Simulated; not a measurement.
`OC(F)([SiH3])[SeH]` + H₂Se → `[SeH][SeH]` + `OC(F)[SiH3]` at 700 K and 1 bar (ligand exchange at the Se–C bond).

Calculated with an electronic-structure code (gas phase, PBE0-D4/def2-TZVP geometries, no zero-point term in ΔE). CCSD(T)/CBS adds triple-zeta CCSD(T) − MP2 to the extrapolated MP2 energy (def2 sets, frozen cores). For Se outer-core shells are correlated without core-valence functions, which leaves a few kJ/mol of doubt a bond. Scalar relativity is left out up to krypton. One conformer a species, not always the lowest.

```
             species  CCSD(T)/CBS energy (Eh)  H − E (kJ/mol)  S (J/(mol·K))
`OC(F)([SiH3])[SeH]`              -2905.77943           231.1          487.4
                H₂Se              -2401.89790            61.1          251.1
        `[SeH][SeH]`              -4802.61264            78.5          328.9
       `OC(F)[SiH3]`               -505.08050           221.3          411.3
```

H − E and S are ideal-gas, rigid-rotor, harmonic terms from PBE0-D4/def2-TZVP, for one conformer and one mirror image of each species. 1 Eh = 2625.50 kJ/mol, R = 8.31446 J/(mol·K).

Task: By hand: ΔE, ΔH, ΔS and ΔG.

Result: ΔE = (-4802.61264) + (-505.08050) − (-2905.77943) − (-2401.89790) = -0.01581 Eh = -41.5 kJ/mol. Δ(H − E) = 78.5 + 221.3 − 231.1 − 61.1 = 7.6, so ΔH = -33.9 kJ/mol. ΔS = 328.9 + 411.3 − 487.4 − 251.1 = 1.7 J/(mol·K). ΔG = -33.9 − 700 × (1.7)/1000 = -35.1 kJ/mol.

Task: By hand: the equilibrium constant, and the temperature at which ΔG would vanish if ΔH and ΔS stayed fixed.

Result: log₁₀ K = −ΔG/(RT ln 10) = 2.6. ΔH and −TΔS have one sign here, so there is no such temperature. One of them is within its doubt of zero, so this could turn.

The number of gas molecules stays the same, so ΔS is small and ΔH decides. A doubt of 5 kJ/mol in ΔE shifts log₁₀ K by 0.4 here. Other conformers and mirror images would add mixing entropy, several J/(mol·K) or more a flexible species. These are equilibria of isolated gas molecules and say nothing of rates. Largest T1 diagnostic: 0.012 (customary marks: 0.02 for closed shells, 0.045 for open ones).

Wall times of runs on species here (3 to 10 atoms): PBE0-D4/def2-TZVP relaxation (4 runs), 3.7 to 42 s each; PBE0-D4/def2-TZVP vibrational analysis (4 runs), 4.5 s to 2.7 min each. They ran on 2 to 4 threads of various AMD EPYC and Arm Neoverse processors. The hosts were shared, and the program was a development build.
